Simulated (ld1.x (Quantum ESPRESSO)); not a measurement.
LDA (PZ) TM dataset for indium, fully relativistic all-electron reference.

The input file (ld1.x (Quantum ESPRESSO) 7.5):

```
&input
   title='In', zed=49., rel=2, dft='PZ', iswitch=3,
   config='[Kr] 4d10 5s2 5p1', rel_dist='average',
   nld=5, rlderiv=1.90, eminld=-11.0, emaxld=5.0, deld=0.04
 /
 &inputp
   pseudotype=2, tm=.true., lloc=0,
   nlcc=.false.,
   file_pseudopw='In.UPF', file_wfcaegen='ae.wfc', file_wfcncgen='nc.wfc', file_beta='beta', file_chi='chi'
 /
3
4P  2  1   6.00   0.00  1.40  1.40  0.0
4D  3  2  10.00   0.00  1.75  1.75  0.0
4S  1  0   2.00   0.00  0.95  0.95  0.0
 &test
   configts(1)='4s2 4p6 4d10 5s2 5p1'
 /
```

Command:

```bash
ld1.x < In.in > In.out
```

Resulting log (shortened: banner, matrices, multipoles, cross overlaps and the repeated all-electron block are left out):

```
Program LD1 v.7.5
     --------------------------- All-electron run ----------------------------

     In
     dirac relativistic calculation

     atomic number is 49.00
     dft =PZ   lsd =0 sic =0 latt =0  beta=0.20 tr2=1.0E-14
     Exchange-correlation= PZ
                           (   1   1   0   0   0   0   0)
     mesh =1241 r(mesh) = 100.30140 a.u. xmin = -7.00 dx = 0.01250
     1 Ry =  13.60569312 eV, c = 137.03599908

     n l j   nl                  e(Ry)          e(Ha)          e(eV)
     Spin orbit split results
     1 0 0.5 1S 1( 2.00)     -2036.1757     -1018.0879    -27703.5818
     2 0 0.5 2S 1( 2.00)      -304.8568      -152.4284     -4147.7878
     2 1 0.5 2P 1( 2.00)      -284.4565      -142.2282     -3870.2275
     2 1 1.5 2P 1( 4.00)      -268.9799      -134.4900     -3659.6585
     3 0 0.5 3S 1( 2.00)       -57.8132       -28.9066      -786.5888
     3 1 0.5 3P 1( 2.00)       -49.5694       -24.7847      -674.4256
     3 1 1.5 3P 1( 4.00)       -46.7742       -23.3871      -636.3948
     4 0 0.5 4S 1( 2.00)        -8.7740        -4.3870      -119.3768
     4 1 0.5 4P 1( 2.00)        -6.0747        -3.0374       -82.6506
     4 1 1.5 4P 1( 4.00)        -5.5800        -2.7900       -75.9194
     3 2 1.5 3D 1( 4.00)       -32.1367       -16.0684      -437.2422
     3 2 2.5 3D 1( 6.00)       -31.5634       -15.7817      -429.4415
     4 2 1.5 4D 1( 4.00)        -1.4128        -0.7064       -19.2222
     4 2 2.5 4D 1( 6.00)        -1.3491        -0.6746       -18.3560
     5 0 0.5 5S 1( 2.00)        -0.6234        -0.3117        -8.4822
     5 1 0.5 5P 1( 0.33)        -0.2148        -0.1074        -2.9231
     5 1 1.5 5P 1( 0.67)        -0.1915        -0.0957        -2.6054
     Averaged results
     1 0     1S 1( 2.00)     -2036.1757     -1018.0879    -27703.5818
     2 0     2S 1( 2.00)      -304.8568      -152.4284     -4147.7878
     2 1     2P 1( 6.00)      -274.1388      -137.0694     -3729.8481
     3 0     3S 1( 2.00)       -57.8132       -28.9066      -786.5888
     3 1     3P 1( 6.00)       -47.7059       -23.8529      -649.0717
     4 0     4S 1( 2.00)        -8.7740        -4.3870      -119.3768
     4 1     4P 1( 6.00)        -5.7449        -2.8724       -78.1631
     3 2     3D 1(10.00)       -31.7927       -15.8964      -432.5618
     4 2     4D 1(10.00)        -1.3746        -0.6873       -18.7025
     5 0     5S 1( 2.00)        -0.6234        -0.3117        -8.4822
     5 1     5P 1( 1.00)        -0.1993        -0.0996        -2.7113

     final scf error:  2.0E-15 reached in  28 iterations

     Etot =  -11756.043234 Ry,   -5878.021617 Ha, -159949.116583 eV

     Ekin =   12349.911683 Ry,    6174.955842 Ha,  168029.108456 eV
     Encl =  -28539.662723 Ry,  -14269.831362 Ha, -388301.892847 eV
     Eh   =    4743.019275 Ry,    2371.509638 Ha,   64532.064738 eV
     Exc  =    -309.311469 Ry,    -154.655735 Ha,   -4208.396930 eV

     normalization and overlap integrals

     s(1S/1S) =  1.000000  <r> =   0.0297  <r2> =    0.0012  r(max) =   0.0192
     s(2S/2S) =  1.000000  <r> =   0.1282  <r2> =    0.0194  r(max) =   0.1090
     s(2P/2P) =  1.000000  <r> =   0.1085  <r2> =    0.0145  r(max) =   0.0838
     s(2P/2P) =  1.000000  <r> =   0.1138  <r2> =    0.0158  r(max) =   0.0881
     s(3S/3S) =  1.000000  <r> =   0.3489  <r2> =    0.1394  r(max) =   0.3153
     s(3P/3P) =  1.000000  <r> =   0.3398  <r2> =    0.1343  r(max) =   0.3037
     s(3P/3P) =  1.000000  <r> =   0.3510  <r2> =    0.1430  r(max) =   0.3114
     s(4S/4S) =  1.000000  <r> =   0.8476  <r2> =    0.8144  r(max) =   0.7658
     s(4P/4P) =  1.000000  <r> =   0.9006  <r2> =    0.9292  r(max) =   0.7951
     s(4P/4P) =  1.000000  <r> =   0.9317  <r2> =    0.9947  r(max) =   0.8255
     s(3D/3D) =  1.000000  <r> =   0.3225  <r2> =    0.1237  r(max) =   0.2549
     s(3D/3D) =  1.000000  <r> =   0.3261  <r2> =    0.1263  r(max) =   0.2581
     s(4D/4D) =  1.000000  <r> =   1.1752  <r2> =    1.6620  r(max) =   0.9237
     s(4D/4D) =  1.000000  <r> =   1.1926  <r2> =    1.7136  r(max) =   0.9354
     s(5S/5S) =  1.000000  <r> =   2.5943  <r2> =    7.7363  r(max) =   2.1344
     s(5P/5P) =  1.000000  <r> =   3.5520  <r2> =   14.9214  r(max) =   2.7406
     s(5P/5P) =  1.000000  <r> =   3.7333  <r2> =   16.4919  r(max) =   2.8811

     ------------------------ End of All-electron run ------------------------

     --------------------- Generating NC pseudopotential ---------------------

      Generating local pot.: lloc=0, matching radius rcloc =   0.9500

     Fully relativistic calculation: |psi|^2

     Wfc 4P LC norm =  0.99954006 SC norm =  0.00045983 missing  0.00000011

     Wfc 4P LC norm =  0.99956569 SC norm =  0.00043391 missing  0.00000040

     Wfc 4D LC norm =  0.99971693 SC norm =  0.00028297 missing  0.00000010

     Wfc 4D LC norm =  0.99972396 SC norm =  0.00027247 missing  0.00000357

      Wfc   4P  rcut= 1.395  Using Troullier-Martins method

      Wfc   4P  rcut= 1.395  Using Troullier-Martins method

      Wfc   4D  rcut= 1.747  Using Troullier-Martins method

      Wfc   4D  rcut= 1.747  Using Troullier-Martins method

     ------------------- End of pseudopotential generation -------------------

     Computing logarithmic derivative in   1.89544
     Computing logarithmic derivative in   1.89544
     Computing the partial wave expansion
       no projector for channel:   0
     R is outside the sphere for l=    1 j= 0.50
     R is outside the sphere for l=    1 j= 1.50
     R is outside the sphere for l=    2 j= 1.50
     R is outside the sphere for l=    2 j= 2.50

     ---------------------- Testing the pseudopotential ----------------------

     In
     dirac relativistic calculation

     atomic number is 49.00   valence charge is 21.00
     dft =PZ   lsd =0 sic =0 latt =0  beta=0.20 tr2=1.0E-14
     mesh =1241 r(mesh) = 100.30140 xmin = -7.00 dx = 0.01250

     n l  j  nl             e AE (Ry)       e PS (Ry)    De AE-PS (Ry)
     1 0 0.5 4S   1( 2.00)       -8.77403       -8.77419        0.00016
     2 1 0.5 4P   1( 2.00)       -6.07470       -6.07470       -0.00000
     2 1 1.5 4P   1( 4.00)       -5.57998       -5.57999        0.00001
     3 2 1.5 4D   1( 4.00)       -1.41281       -1.41281       -0.00000
     3 2 2.5 4D   1( 6.00)       -1.34914       -1.34915        0.00001
     2 0 0.5 5S   1( 2.00)       -0.62343       -0.63859        0.01515  !
     3 1 0.5 5P   1( 0.33)       -0.21484       -0.22366        0.00882  !
     3 1 1.5 5P   1( 0.67)       -0.19150       -0.20667        0.01518  !

     eps = 2.9E-15  iter = 19

     Etot =  -11756.043234 Ry,   -5878.021617 Ha, -159949.116583 eV
     Etotps =  -379.070078 Ry,    -189.535039 Ha,   -5157.511155 eV

     Ekin =     136.774473 Ry,      68.387236 Ha,    1860.911504 eV
     Encl =    -790.696164 Ry,    -395.348082 Ha,  -10757.969365 eV
     Ehrt =     321.971220 Ry,     160.985610 Ha,    4380.641612 eV
     Ecxc =     -32.264465 Ry,     -16.132232 Ha,    -438.980405 eV
     Epseu=     -14.855142 Ry,      -7.427571 Ha,    -202.114501 eV

     ---------------------- End of pseudopotential test ----------------------
```

Generation and configuration tests took about 3.3 s on one core of a shared server CPU.
